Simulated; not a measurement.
Predict a relaxed structure of SiH2(NHEt)2 (C4H14N2Si), charge 0, singlet, at PBE-D4/def2-SVP.


```xyz
21

C    -1.968   -1.823   -0.724
C    -2.631   -2.634    0.396
C     1.570    2.249    0.435
C     2.996    2.243   -0.127
N    -1.398   -0.555   -0.299
N     0.642    1.368   -0.256
Si    0.252   -0.271    0.179
H     0.991   -1.407   -0.498
H     0.607   -0.314    1.651
H    -2.095    0.129    0.010
H    -2.709   -1.650   -1.539
H    -1.155   -2.427   -1.183
H    -1.897   -2.889    1.189
H    -3.066   -3.579    0.009
H    -3.451   -2.058    0.874
H     0.440    1.654   -1.219
H     1.176    3.292    0.427
H     1.595    1.946    1.505
H     3.445    1.231   -0.061
H     3.652    2.949    0.426
H     3.005    2.544   -1.196
```
Point group C2 (tolerance 0.1 Å). This is one stationary point.

Another isomer (singlet) lies 0.84 eV lower at PBE0-D4/def2-TZVP; other spin states weren't run for this one.

The PBE-D4/def2-SVP relaxation behind this (21 atoms in its input) needed 20 s of wall time on 4 threads of Arm Neoverse V1. Launch command: `dft run in.yaml --threads 4 --pin off --events-out ev --progress --plain --max-ram 4787MiB`. The host was shared with other jobs. The program was a development build.
